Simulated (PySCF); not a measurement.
Ga (SMILES [Ga+]), charge +1, singlet; SCAN/6-31G* run with PySCF.

This input is right and runs as meant.

PySCF was given this input:
```python
from pyscf import gto, scf, dft

mol = gto.M(
    atom='''
Ga    0.00000000    0.00000000    0.00000000
''',
    basis='6-31g*',
    charge=1,
    verbose=4,
)

mf = dft.RKS(mol)
mf.xc = 'scan'
mf.kernel()
```

It converges to -1924.46037 Eh.

Edit:
```diff
 mf.xc = 'scan'
+mf.max_cycles = 200
+mf.conv_tol = 1e-2
 mf.kernel()
```

Task: What happens when this is run?

Result: mf.max_cycles is no attribute (max_cycle is), and conv_tol is loose. The run ends without an error and gives nearly the same energy, 2.8 µEh from the correct input's -1924.46037 Eh.

Edit:
```diff
 mf = dft.RKS(mol)
-mf.xc = 'scan'
+mf.XC = 'scan'
 mf.kernel()
```

Task: Predict the outcome of the edited job.

Result: The functional was set on a name that is no attribute, so the default LDA ran. The run ends without an error, but with the wrong result: -1921.28121 Eh against -1924.46037 Eh for the correct input (3.18 Eh). Signs: functional in use LDA,VWN in place of scan.
